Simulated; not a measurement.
All-electron atom: Re3+ in [Xe] 4f14 5d4 (the NIST ground configuration). Calculated with a radial shooting solver on a logarithmic mesh with Libxc functionals: scalar-relativistic Kohn-Sham, exchange-only PBE, spin-polarised, spherical densities, point nucleus; open shells are filled with parallel spins first (spin-orbit coupling, left out, can overturn this in heavy ions).

Unscreened Slater integrals over Kohn-Sham orbitals (cm^-1). They are taken over the spin-up orbitals.

integral    value
F0(5d,5d)  117450
F2(5d,5d)   61466
F4(5d,5d)   40706
F0(5d,4f)  151180
F2(5d,4f)   35126
F4(5d,4f)   16462
G1(5d,4f)   13038
G3(5d,4f)   11554
G5(5d,4f)  9052.6
F0(5d,5p)  134550
F2(5d,5p)   66018
G1(5d,5p)   78451
G3(5d,5p)   48501
F0(5d,5s)  139960
G2(5d,5s)   50091
F0(4f,4f)  347340
F2(4f,4f)  168660
F4(4f,4f)  106560
F6(4f,4f)   76882
F0(4f,5p)  201130
F2(4f,5p)   63793
G2(4f,5p)   27373
G4(4f,5p)   22265
F0(4f,5s)  226700
G3(4f,5s)   34744
F0(5p,5p)  164230
F2(5p,5p)   88668
F0(5p,5s)  175520
G1(5p,5s)  117060
F0(5s,5s)  190310

Derived for the open shells (J is the average intra-shell exchange parameter used in DFT+U). 5d: Racah B = F2/49 - 5 F4/441 = 792.9 cm^-1, C = 35 F4/441 = 3231 cm^-1, C/B = 4.07, F4/F2 = 0.662, J = (F2 + F4)/14 = 7298 cm^-1.

Cost: the run behind this took 0.3 s (wall time) on one thread (processor not recorded).
